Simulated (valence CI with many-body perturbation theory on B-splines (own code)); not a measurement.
## Energy levels of Cn97+

Level of theory: valence CI with perturbative core correlation (CI+MBPT): five valence electrons over a frozen Dirac-Fock core [Ne], a basis of 11 s, 11 p, 10 d, 8 f, 5 g, 2 h functions for each j, with the one-electron correlation potential Σ1, the two-electron term Σ2, the three-electron term Σ3, Breit, model QED; selected CI, second order for the rest, scaled by the run's own slope (own B-spline code, finite nucleus).

The last digits are not significant, and no measured levels were compared; by estimate large intervals hold to a few tenths of a per cent, small ones and those within an open d or f shell to about a per cent. Among the levels kept, up to 4000 cm⁻¹ of a level comes from second order outside the variational space, and about a tenth of that is noise between levels of different J, which matters for small intervals. The start configuration was taken from a lighter ion of the sequence.

Levels 1 to 45 of 186, with energies above the lowest level, (3s^2 3p1/2^2 3p3/2) J=3/2. "Leading %" is the weight of the configuration and term that name the level; weights of strongly mixed levels are sums over their largest components and can fall short. In the jj column 3d3/2^4 stands for four electrons in 3d with j = 3/2. Lifetimes count E1, E2, E3, M1 and M2 decay at the calculated energies, and are blank where another channel may lead or the interval is too uncertain; long ones can be off by a factor of two.

| No. | Configuration | Term | J | E (× 10³ cm⁻¹) | Leading % | Lifetime | g | Leading jj |
| --- | --- | --- | --- | --- | --- | --- | --- | --- |
| 1 | 3s2 3p3 | 2P° | 3/2 | 0.00 | 50 |  | 1.303 | 3s^2 3p1/2^2 3p3/2 (100 %) |
| 2 | 3s2 3p2 3d | 2D | 3/2 | 3194.7 | 44 | 29.7 ps | 0.763 | 3s^2 3p1/2^2 3d3/2 (100 %) |
| 3 | 3s2 3p2 3d | 2D | 5/2 | 7775.2 | 37 | 304 fs | 1.170 | 3s^2 3p1/2^2 3d5/2 (100 %) |
| 4 | 3s2 3p3 | 4S° | 3/2 | 23868 | 55 | 4.72 ps | 1.437 | 3s^2 3p1/2 3p3/2^2 (100 %) |
| 5 | 3s2 3p3 | 2D° | 5/2 | 23997 | 100 | 7.03 ps | 1.162 | 3s^2 3p1/2 3p3/2^2 (100 %) |
| 6 | 3s2 3p3 | 2P° | 1/2 | 24224 | 100 | 7.29 ps | 0.612 | 3s^2 3p1/2 3p3/2^2 (100 %) |
| 7 | 3s 3p4 | 4P | 5/2 | 26607 | 62 | 54.9 fs | 1.407 | 3s 3p1/2^2 3p3/2^2 (92 %) |
| 8 | 3s2 3p2 3d | 4F | 3/2 | 26881 | 22 | 54.4 fs | 1.075 | 3s^2 3p1/2 3p3/2 3d3/2 (60 %) |
| 9 | 3s2 3p2 3d | 4F | 5/2 | 26981 | 47 | 5.39 ps | 0.952 | 3s^2 3p1/2 3p3/2 3d3/2 (97 %) |
| 10 | 3s 3p4 | 2S | 1/2 | 26990 | 34 | 48.1 fs | 1.232 | 3s 3p1/2^2 3p3/2^2 (51 %) |
| 11 | 3s2 3p2 3d | 4D | 1/2 | 27067 | 51 | 210 fs | 0.869 | 3s^2 3p1/2 3p3/2 3d3/2 (73 %) |
| 12 | 3s2 3p2 3d | 4D | 3/2 | 27081 | 23 | 48.2 fs | 0.931 | 3s^2 3p1/2 3p3/2 3d3/2 (76 %) |
| 13 | 3s2 3p2 3d | 2G | 7/2 | 27124 | 58 | 35.8 ps | 0.978 | 3s^2 3p1/2 3p3/2 3d3/2 (100 %) |
| 14 | 3s2 3p2 3d | 2D | 5/2 | 27620 | 37 | 5.33 fs | 1.117 | 3s^2 3p1/2 3p3/2 3d3/2 (95 %) |
| 15 | 3s2 3p2 3d | 2P | 1/2 | 27833 | 32 | 3.56 fs | 1.661 | 3s^2 3p1/2 3p3/2 3d3/2 (78 %) |
| 16 | 3s2 3p2 3d | 2D | 3/2 | 27898 | 23 | 2.38 fs | 1.174 | 3s^2 3p1/2 3p3/2 3d3/2 (63 %) |
| 17 | 3s 3p3 3d | 4D° | 5/2 | 29751 | 28 | 1.39 ps | 1.204 | 3s 3p1/2^2 3p3/2 3d3/2 (97 %) |
| 18 | 3s 3p3 3d | 4D° | 3/2 | 29771 | 29 | 249 fs | 1.172 | 3s 3p1/2^2 3p3/2 3d3/2 (97 %) |
| 19 | 3s 3p3 3d | 4P° | 1/2 | 29822 | 47 | 1.34 ps | 2.190 | 3s 3p1/2^2 3p3/2 3d3/2 (99 %) |
| 20 | 3s 3p3 3d | 2F° | 7/2 | 29908 | 29 | 2.50 ps | 1.176 | 3s 3p1/2^2 3p3/2 3d3/2 (99 %) |
| 21 | 3s 3p3 3d | 2D° | 3/2 | 30108 | 20 | 43.4 fs | 1.007 | 3s 3p1/2^2 3p3/2 3d3/2 (80 %) |
| 22 | 3s2 3p 3d2 | 4G° | 5/2 | 30123 | 30 | 73.2 fs | 0.791 | 3s^2 3p1/2 3d3/2^2 (61 %) |
| 23 | 3s 3p3 3d | 4D° | 1/2 | 30286 | 36 | 17.6 fs | 0.531 | 3s 3p1/2^2 3p3/2 3d3/2 (78 %) |
| 24 | 3s 3p3 3d | 2F° | 5/2 | 30504 | 19 | 4.72 fs | 0.855 | 3s 3p1/2^2 3p3/2 3d3/2 (63 %) |
| 25 | 3s2 3p 3d2 | 2P° | 1/2 | 31065 | 40 | 3.75 fs | 0.614 | 3s^2 3p1/2 3d3/2^2 (78 %) |
| 26 | 3s2 3p 3d2 | 2D° | 3/2 | 31163 | 34 | 2.41 fs | 0.802 | 3s^2 3p1/2 3d3/2^2 (78 %) |
| 27 | 3s2 3p2 3d | 4D | 7/2 | 31381 | 49 | 7.68 ps | 1.284 | 3s^2 3p1/2 3p3/2 3d5/2 (100 %) |
| 28 | 3s2 3p2 3d | 2G | 9/2 | 31529 | 66 | 53.5 ps | 1.152 | 3s^2 3p1/2 3p3/2 3d5/2 (100 %) |
| 29 | 3s2 3p2 3d | 2P | 3/2 | 31574 | 49 | 367 fs | 1.294 | 3s^2 3p1/2 3p3/2 3d5/2 (100 %) |
| 30 | 3s2 3p2 3d | 2F | 5/2 | 31621 | 41 | 418 fs | 1.076 | 3s^2 3p1/2 3p3/2 3d5/2 (100 %) |
| 31 | 3s2 3p2 3d | 4P | 5/2 | 31813 | 42 | 158 fs | 1.281 | 3s^2 3p1/2 3p3/2 3d5/2 (99 %) |
| 32 | 3s2 3p2 3d | 2F | 7/2 | 31875 | 70 | 181 fs | 1.117 | 3s^2 3p1/2 3p3/2 3d5/2 (100 %) |
| 33 | 3s2 3p2 3d | 2D | 3/2 | 32005 | 59 | 255 fs | 0.919 | 3s^2 3p1/2 3p3/2 3d5/2 (100 %) |
| 34 | 3s2 3p2 3d | 2P | 1/2 | 32029 | 54 | 210 fs | 1.212 | 3s^2 3p1/2 3p3/2 3d5/2 (99 %) |
| 35 | 3s 3p2 3d2 | 4F | 3/2 | 33042 | 44 | 4.43 ps | 0.502 | 3s 3p1/2^2 3d3/2^2 (100 %) |
| 36 | 3s 3p2 3d2 | 4F | 5/2 | 33189 | 21 | 2.29 ps | 1.011 | 3s 3p1/2^2 3d3/2^2 (100 %) |
| 37 | 3s 3p2 3d2 | 4P | 1/2 | 33502 | 42 | 3.41 ps | 2.035 | 3s 3p1/2^2 3d3/2^2 (99 %) |
| 38 | 3s 3p3 3d | 4F° | 9/2 | 34106 | 52 | 8.87 ps | 1.302 | 3s 3p1/2^2 3p3/2 3d5/2 (99 %) |
| 39 | 3s 3p3 3d | 2D° | 5/2 | 34366 | 30 | 62.8 fs | 1.331 | 3s 3p1/2^2 3p3/2 3d5/2 (97 %) |
| 40 | 3s 3p3 3d | 4D° | 7/2 | 34462 | 34 | 180 fs | 1.255 | 3s 3p1/2^2 3p3/2 3d5/2 (95 %) |
| 41 | 3s 3p3 3d | 2D° | 3/2 | 34532 | 35 | 80.1 fs | 1.091 | 3s 3p1/2^2 3p3/2 3d5/2 (93 %) |
| 42 | 3s 3p3 3d | 2F° | 7/2 | 34622 | 25 | 20.7 fs | 1.144 | 3s 3p1/2^2 3p3/2 3d5/2 (78 %) |
| 43 | 3s2 3p 3d2 | 4F° | 5/2 | 34751 | 25 | 158 fs | 1.075 | 3s^2 3p1/2 3d3/2 3d5/2 (71 %) |
| 44 | 3s2 3p 3d2 | 4G° | 7/2 | 34770 | 45 | 131 fs | 1.010 | 3s^2 3p1/2 3d3/2 3d5/2 (92 %) |
| 45 | 3s 3p3 3d | 2P° | 1/2 | 34829 | 33 | 248 fs | 0.906 | 3s 3p1/2^2 3p3/2 3d5/2 (83 %) |

The ionisation energy to 3s2 3p2 3P_0 of the next ion comes out as 16122 eV. All 186 levels together are meant to be complete up to 60838 × 10³ cm⁻¹.

Timing: a run of the calculation behind this took 2.8 min (wall time) on one thread of Arm Neoverse V1. The host was shared, so the time is rough.
